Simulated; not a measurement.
Ionisation ladder of mercury, from Hg to Hg4+. Each ion is in the ground configuration listed by NIST, and IE = E(next ion) - E(this ion). All-electron calculation, scalar-relativistic Kohn-Sham, PBE, spin-polarised, spherical densities, point nucleus; open shells are filled with parallel spins first (spin-orbit coupling, left out, can overturn this in heavy ions). Program: a radial shooting solver on a logarithmic mesh with Libxc functionals.

[
 {"species": "Hg", "configuration": "[Hg]", "IE, Delta-SCF (eV)": "10.482", "-e(HOMO) (eV)": "6.817", "HOMO": "6s", "IE, NIST (eV)": "10.438", "kind": "exp.", "error (eV)": "+0.044"},
 {"species": "Hg+", "configuration": "[Xe] 4f14 5d10 6s1", "IE, Delta-SCF (eV)": "19.182", "-e(HOMO) (eV)": "15.095", "HOMO": "6s up", "IE, NIST (eV)": "18.757", "kind": "exp.", "error (eV)": "+0.425"},
 {"species": "Hg2+", "configuration": "[Xe] 4f14 5d10", "IE, Delta-SCF (eV)": "35.346", "-e(HOMO) (eV)": "28.782", "HOMO": "5d", "IE, NIST (eV)": "34.49", "kind": "exp.", "error (eV)": "+0.856"},
 {"species": "Hg3+", "configuration": "[Xe] 4f14 5d9", "IE, Delta-SCF (eV)": "49.157", "-e(HOMO) (eV)": "42.103", "HOMO": "5d down", "IE, NIST (eV)": "48.6", "kind": "exp.", "error (eV)": "+0.607"},
 {"species": "Hg4+", "configuration": "[Xe] 4f14 5d8", "IE, Delta-SCF (eV)": "63.845", "-e(HOMO) (eV)": "56.385", "HOMO": "5d down", "IE, NIST (eV)": "61.2", "kind": "exp.", "error (eV)": "+2.645"}
]

Reference values: NIST Atomic Spectra Database (measured). Errors are taken from the NIST values before rounding. The ionisation energy per charge of the ion left behind rises most, in proportion, at Hg2+ ([Xe] 4f14 5d10), from 9.591 to 11.782 eV. Against the entries that are not theoretical the mean signed error is +2.1 % and the largest +4.3 %. Open shells are spherical and high-spin; term and fine-structure splittings are not resolved. Spin-orbit splitting is averaged out at the scalar-relativistic level.

Run times: 6 timed runs behind this took 0.29 to 3 s of wall time each (median 0.29 s), on one thread (processor not recorded).
